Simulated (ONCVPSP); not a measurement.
## radium (Ra): one change to an ONCV potential, before and after

ONCVPSP 4.0.1 input, shortened (lines: element, Z, core and valence counts, functional; n l f; lmax; l rc ep ncon nbas qcut; lloc lpopt rc5 dvloc0; l nproj debl; icmod fcfact rcfact), PBE, scalar-relativistic:

```
  Ra 88.00   13    4        4      upf
    1    0    2.00
    2    0    2.00
    2    1    6.00
    3    0    2.00
    3    1    6.00
    3    2   10.00
    4    0    2.00
    4    1    6.00
    4    2   10.00
    4    3   14.00
    5    0    2.00
    5    1    6.00
    5    2   10.00
    6    0    2.00
    6    1    6.00
    7    0    1.75
    7    1    0.25
    2
    0    2.90    0.00    4    8    3.30
    1    3.50    0.00    3    7    5.00
    2    3.00    0.46    4    8    3.40
    4    5    1.95    4.00
    0    3    0.50
    1    2    1.20
    2    2    2.20
    3    3.75    1.25
```

In the d channel the program set the typed energies aside and used 0.050, 2.250 Ha.

Change: core correction Teter function, fcfact 2.4, rcfact 1.25.

Cutoffs: the cutoffs (Ha) at which the residual kinetic energy of the hardest occupied pseudo-wave falls to 1 and 0.1 mHa per electron; they do not see the model core or the augmentation charge, which bear on the density cutoff. Errors are all-electron minus pseudo energies relative to the spin-unpolarised reference configuration.

Question: Predict the effect on cutoff, ghosts and configuration errors.

Answer: The potential gets neither clearly harder nor softer (3.8 Ha and 6.8 Ha → 3.8 Ha and 6.8 Ha); of the 4 tests that both files solve, the error grows in 0 and shrinks in 1 by more than 15 % and 0.3 meV (median size 1.6 → 1.4 meV); neither file shows a bound ghost. A model core, the more so a compact one, raises the density cutoff, which this test does not measure.

```csv
quantity,base,changed
"cutoff, loose",3.8 Ha,3.8 Ha
"cutoff, tight",6.8 Ha,6.8 Ha
bound ghosts,none,none
GHOST(+) flags under 300 eV,s at 105.0 eV,s at 105.0 eV
"error for 6s2 6p6 7s2 7p0, meV [ΔE -0.57 eV]",-0.1,0.0
"error for 6s2 6p6 7s1 7p0, meV [ΔE 4.87 eV]",-1.1,-1.0
"error for 6s2 6p6 7s0 7p0, meV [ΔE 15.02 eV]",-3.8,-3.3
"error for 6s2 6p6 7s0 7p1, meV [ΔE 7.93 eV]",-2.2,-1.8
s: phases at 2.95 bohr within 0.05 rad from the reference energy up to (Ha; the scan ends near 5),3.0,3.0
p: phases at 3.55 bohr within 0.05 rad from the reference energy up to (Ha; the scan ends near 5),2.4,2.4
d: phases at 3.04 bohr within 0.05 rad from the reference energy up to (Ha; the scan ends near 5),n/a,n/a
"rms error of d²Exc/dni dnj with the model core, mHa",0.51,1.27
```

Run times: of two timed runs behind this, the shorter took 8.8 s of wall time and the longer 8.9 s, on one thread (processor not recorded).
